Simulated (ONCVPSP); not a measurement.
**Scattering properties, ONCV potential for Pu (Z = 94)**

ONCVPSP 4.0.1 input, shortened (lines: element, Z, core and valence counts, functional; n l f; lmax; l rc ep ncon nbas qcut; lloc lpopt rc5 dvloc0; l nproj debl; icmod fcfact rcfact), revPBE, scalar-relativistic:

```
  Pu 94.00   13    5  -102130      upf
    1    0    2.00
    2    0    2.00
    2    1    6.00
    3    0    2.00
    3    1    6.00
    3    2   10.00
    4    0    2.00
    4    1    6.00
    4    2   10.00
    4    3   14.00
    5    0    2.00
    5    1    6.00
    5    2   10.00
    5    3    6.00
    6    0    2.00
    6    1    6.00
    7    0    1.00
    7    1    1.00
    3
    0    2.35    0.00    4    8    6.40
    1    2.90    0.00    4    8    6.10
    2    2.30    0.32    4    8    3.90
    3    1.30    0.00    4    7    9.90
    4    2    1.05    0.00
    0    2    0.70
    1    2    0.70
    2    3    2.70
    3    2    0.80
    3    5.25    1.55
```

In the d channel the program set the typed energies aside and used 0.050, 2.750, 5.450 Ha.

The phase is arctan(r·R′/R) of the radial function R(r), unwrapped; energies in Ha, scanned from -3 to 5 Ha. A pole is an energy at which the radial function vanishes at the test radius. The pseudo phase is shifted by a multiple of π to meet the all-electron one at the reference energy, and phase errors are pseudo minus all-electron; the curves can meet again beyond the range given. Levels narrower than the energy grid can be missing from the lists of poles. Where the grid stepped over a known ghost or core level, its pole and its step of π were put in at the level’s energy.

For each channel, where are the poles, and over which energies does the pseudopotential scatter like the atom?

```
channel  radius (bohr)  reference energy (Ha)  poles, all-electron       poles, pseudo  unbroken range about the reference energy with phases within 0.05 rad  phase error 1 Ha above the reference energy (rad)
      s           2.38                  -0.17          -1.68, 3.18  -2.07, -1.68, 3.14                                                             above -2.1                                             -0.000
      p           2.95                  -0.06          -0.76, 2.21   -0.76, 1.46, 2.30                                                              below 1.4                                             -0.007
      d           2.34                   0.05                 1.34                1.34                                                        the whole range                                             -0.000
      f           1.32                  -0.13                 2.15                2.15                                                        the whole range                                             -0.000
```

Note: ghosts flagged at negative energy: s at -56.3 eV; GHOST(+) flagged for p at 41.6 eV, d at 242.0 eV. A true bound ghost makes a file unfit for plane-wave use.

Phases in the s channel:

| E (Ha) | all-electron | pseudo |
| --- | --- | --- |
| -2.98 | 1.269 | 4.410 |
| -2.54 | 1.146 | 4.288 |
| -2.10 | 0.050 | 3.181 |
| -1.66 | -1.584 | -1.584 |
| -1.22 | -1.761 | -1.761 |
| -0.78 | -1.886 | -1.886 |
| -0.34 | -2.075 | -2.075 |
| 0.10 | -2.546 | -2.546 |
| 0.54 | -3.641 | -3.641 |
| 0.98 | -4.251 | -4.252 |
| 1.42 | -4.465 | -4.465 |
| 1.86 | -4.568 | -4.569 |
| 2.30 | -4.631 | -4.632 |
| 2.74 | -4.676 | -4.678 |
| 3.18 | -4.713 | -4.715 |
| 3.62 | -4.747 | -4.751 |
| 4.06 | -4.782 | -4.790 |
| 4.50 | -4.824 | -4.840 |
| 4.94 | -4.883 | -4.920 |

The phases are scanned on a grid, which can step over a narrow ghost, so a range of agreement may be shorter than given.

Timing: the ONCVPSP run behind this took 10 s of wall time on one thread (processor not recorded).
